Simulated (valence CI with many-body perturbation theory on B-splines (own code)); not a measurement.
Sg⁷⁴⁺ in brief

Calculated by valence CI with perturbative core correlation (CI+MBPT): four valence electrons over a frozen Dirac-Fock core [Ar] 3d10, radial functions for each j: 11 s, 11 p, 10 d, 8 f, 5 g, 2 h, with the one-electron correlation potential Σ1 (screened to all orders), the two-electron term Σ2, the three-electron term Σ3, Breit, model QED; selected single and double excitations, second order for the rest, scaled by the run's own slope (own B-spline code, finite nucleus).

No measured spectrum was set against this ion. As an estimate, large intervals hold to a few tenths of a per cent, small ones and those within an open d or f shell to about a per cent. Among the levels kept, up to 590 cm⁻¹ of a level comes from second order outside the variational space, and about a tenth of that is noise between levels of different J, which matters for small intervals.

Levels are named by their leading jj configuration (3d3/2^4 stands for four electrons in 3d with j = 3/2), which in mixed levels can hold well under half, so a name can repeat and another be missing.

Rates and lifetimes use the calculated energies. Strong lines usually hold to 10 to 20 %, long lifetimes can be off by a factor of two.

(1) What is the ground level?

(2) Name the longest-lived excited levels whose lifetime is computed, and their main decay.

(3) How well does LS coupling describe the low levels?

(4) Where does the other parity begin?

(5) What is the ionisation energy?

## Answers

(1) (4s^2 4p1/2^2) J=0, composition 67 % 4s²4p² ³P + 32 % 4s²4p² ¹S.

(2) (4s^2 4p1/2 4p3/2) J=2 at 50.67 Ry lives 2.81 ns, mostly by E2 to (4s^2 4p1/2^2) J=0; (4s^2 4p1/2 4p3/2) J=1 at 50.18 Ry lives 563 ps, mostly by M1 to (4s^2 4p1/2^2) J=0.

(3) Among the lowest 20 levels the leading LS term, summed over configurations, holds 53 % on average. For single configurations the figures are 53 % in LS and 98 % in jj coupling. Terms mix most in the J = 2 level at 95.84 Ry, where the leading one holds 26 %.

(4) At (4s 4p1/2^2 4p3/2) J=2, 64.31 Ry.

(5) 6464 eV; NIST lists 6460 ± 90 eV (theoretical).

Cost: the run behind this took 2.6 min on one thread of Arm Neoverse V1. The host was shared with other jobs, which can slow a run.
